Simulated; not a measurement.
All-electron atom: Bh I in [Rn] 5f13 6d5 7s1.5 7p1.5 (fractional occupations, a model configuration).

All-electron calculation, scalar-relativistic Kohn-Sham, PBEsol, spin-unpolarised, spherical densities, finite nucleus; Fermi nuclear charge, rms radius 5.97 fm (estimated from 0.836 A^(1/3) + 0.57 fm). Program: a radial shooting solver on a logarithmic mesh with Libxc functionals.

Energy parts (eV):
total: -1128427.04
kinetic: 1438983.38
electron-nucleus: -2957696.73
Hartree: 407029.20
exchange-correlation: -16742.89

Orbitals (lengths in bohr, moments of r in powers of bohr; <r^-3> diverges for s and p1/2; r(90%) holds 90 % of the orbital's charge):
\begin{tabular}{lrrrrr}
orbital & occ. & eigenvalue (eV) & <r^2> & <r^-3> & r(90%) \\ \hline
1s & 2 & -169823.3 & 0.0001650 & - & 0.0202 \\
2s & 2 & -33818.74 & 0.002414 & - & 0.0707 \\
2p & 6 & -26219.73 & 0.002397 & 93200 & 0.0725 \\
3s & 2 & -8949.854 & 0.01560 & - & 0.172 \\
3p & 6 & -6907.116 & 0.01808 & 24040 & 0.187 \\
3d & 10 & -5540.943 & 0.01533 & 2256 & 0.177 \\
4s & 2 & -2491.879 & 0.06999 & - & 0.356 \\
4p & 6 & -1829.302 & 0.08634 & 6830 & 0.397 \\
4d & 10 & -1308.892 & 0.09309 & 600.5 & 0.419 \\
4f & 14 & -807.1800 & 0.08545 & 140.4 & 0.415 \\
5s & 2 & -620.0377 & 0.2752 & - & 0.698 \\
5p & 6 & -402.2670 & 0.3630 & 1881 & 0.806 \\
5d & 10 & -216.9549 & 0.4743 & 143.3 & 0.934 \\
6s & 2 & -106.3054 & 1.210 & - & 1.47 \\
6p & 6 & -50.9640 & 1.907 & 340.4 & 1.87 \\
5f & 13 & -46.5269 & 0.7815 & 22.23 & 1.25 \\
7s & 1.5 & -10.2264 & 8.135 & - & 3.91 \\
6d & 5 & -8.9468 & 4.577 & 13.27 & 3.02 \\
7p & 1.5 & -2.5954 & 20.57 & 23.62 & 6.39 \\
\end{tabular}

The highest occupied level is 7p at -2.595 eV. The electron density at the nucleus is 2.563e+07 e/bohr^3 (large components only).

Timing: the calculation behind this took 0.11 s on one thread (processor not recorded).
